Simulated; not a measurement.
Gas-phase electronic energies from the program, PBE0-D4/def2-TZVP geometries. CBS: MP2 limit from def2 TZ/QZ plus the TZ coupled-cluster correction, frozen cores. This one scheme is used for every species. DFT in def2-TZVPP. B3LYP here is the variant with VWN-RPA as its local correlation; programs differ in this. Each species was taken in one conformer, which may not be the lowest.

Consider the redistribution: `C[S][Al]([OH])[SiH3]` + `OBF` → `[OH][Al]([F])[SiH3]` + `CSBO`.

```csv
level,ΔE (kcal/mol),difference from CCSD(T)/CBS
PBE-D4,-0.3,0.4
r2SCAN-D4,-0.3,0.4
PBE0-D4,0.4,1.1
B3LYP-D4,-0.3,0.4
ωB97X-V,-0.6,0.1
ωB97M-V,-0.2,0.5
B2PLYP,-1.3,-0.6
PBE,-1.1,-0.4
r2SCAN,-0.6,0.1
PBE0,-0.3,0.4
B3LYP,-1.5,-0.8
HF/def2-TZVPP,1.4,2.1
MP2/def2-TZVPP,-1.0,-0.3
SCS-MP2/def2-TZVPP,-1.0,-0.3
CCSD/def2-TZVPP,-0.3,0.4
CCSD(T)/def2-TZVPP,-0.3,0.4
HF/def2-QZVPP,0.8,1.5
MP2/def2-QZVPP,-1.4,-0.7
SCS-MP2/def2-QZVPP,-1.4,-0.7
HF/CBS(def2),0.8,1.5
MP2/CBS(def2),-1.4,-0.7
CCSD/CBS(def2),-0.8,-0.1
CCSD(T)/CBS,-0.7,0
```

Largest T1 diagnostic among the species: 0.013.

In def2-TZVPP, CCSD(T) changes the Hartree–Fock value by −1.7 kcal/mol (the triples alone add +0.0 kcal/mol) and MP2 changes it by −2.4 kcal/mol. The D4 term adds +1.2 kcal/mol with B3LYP and +0.8 kcal/mol with PBE0; it sums over pairs of atoms, weighted by their polarisabilities, and B3LYP, whose exchange is more repulsive, gets the larger term.

CCSD(T)/CBS has its own doubt, a few kJ/mol and more with outer-core shells, so smaller differences from it don't rank the levels.

Wall-clock times of runs on species here (5 to 12 atoms): PBE-D4/def2-TZVPP single point (4 runs), 2.1 to 2.9 s each on 2 to 4 threads; wB97X-V/def2-TZVPP single point (4 runs), 5.5 to 9.5 s each on 2 to 4 threads; MP2/def2-QZVPP single point (3 runs), 16 to 25 s each on 2 to 4 threads; PBE0-D4/def2-TZVP vibrational analysis (3 runs), 33 s to 1.7 min each on 2 threads. They ran on Arm Neoverse V1 or Arm Neoverse V2 (where recorded). Some hosts were shared, and the program was a development build.
